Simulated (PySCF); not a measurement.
## Core-level binding energies of `O=CO[SiH](O)O`

Species: CH4O4Si.
Cartesian coordinates in Å at the PBE0-D3(BJ)/def2-SVP level; atoms count from 1:
```xyz
10
CH4O4Si angstrom
O      2.0013    1.0095    0.2354
C      1.7971   -0.1481   -0.0354
O      0.6124   -0.7135   -0.1705
Si    -0.9176    0.0781   -0.0646
O     -0.6555    1.5285    0.6476
O     -1.9289   -0.8682    0.8078
H      2.6157   -0.8779   -0.2032
H     -1.4442    0.1032   -1.4395
H      0.2889    1.7724    0.6199
H     -1.8654   -0.8173    1.7667
```

The calculation used PySCF, delta-SCF UKS SCAN, pcX-2 on the ionised atom, pcseg-1 elsewhere, spin-free X2C. These are vertical core ionisation energies against the vacuum level, from separate self-consistent calculations with and without the core hole.

Task: What binding energy does each computed site have?

Result: 
```tsv
atom(s)	environment	level	binding energy (eV)	2p1/2 (eV)	above the level's lowest (eV)	count
Si4	oxygen-bound silicon	Si 1s	1849.15	–	0.00	1
O3	oxygen singly bound to a carbonyl carbon	O 1s	539.67	–	+0.92	1
O5/O6	silanol oxygen	O 1s	538.75	–	0.00	2
O1	carbonyl oxygen	O 1s	538.75	–	0.00	1
C2	carbonyl carbon	C 1s	295.68	–	0.00	1
Si4	oxygen-bound silicon	Si 2p3/2	108.93	109.55	0.00	1
```

The listed O 1s values span 0.92 eV, from O1 (bonded to C (double bond)) to O3 (bonded to C and Si). The widest gap between neighbouring values is 0.92 eV, between 538.75 and 539.67 eV. Summing the Pauling electronegativity differences to the bonded atoms, each weighted by its formal bond order, gives -1.78 for the lowest site and -2.43 for the highest; the largest sum, -1.78, belongs to O1, 0.92 eV below the top. The smallest sum, -2.78, belongs to O5/O6, 0.00 eV above the lowest. The values 538.75 and 538.75 eV lie too close for their order to be trusted.

Task: Which photon energy gives electrons from O 1s of O3 a kinetic energy of 50 eV, and what is their de Broglie wavelength?

Result: hν = 539.67 + 50 = 589.67 eV, recoil neglected; λ = 12.264 Å/√(E/eV) = 1.73 Å.

Task: What is the longest wavelength that can ionise O 1s of O3 vertically?

Result: λ = hc/E = 12398.42 eV Å / 539.67 eV = 22.974 Å.

One atom of each set of topologically equivalent atoms was ionised and stands for the set; in this conformer not all members are related by symmetry, and their own values weren't computed. For 2p shells one spin-free hole was relaxed; a mean-field spin–orbit operator and the ground-state splitting of the three 2p orbitals were then diagonalised within the shell. The shell's mean is (2 × 2p3/2 + 2p1/2)/3, and the degeneracies 2j + 1 give areas of 2:1. 2p1/2 minus 2p3/2 (ligand field included): Si 0.63 eV. The structure is a single PBE0-D3(BJ)/def2-SVP conformer in the gas phase; no vibrational or solvent corrections.

The PySCF run behind this (10 atoms in its input) needed 68 s of wall time on one thread (processor not recorded).
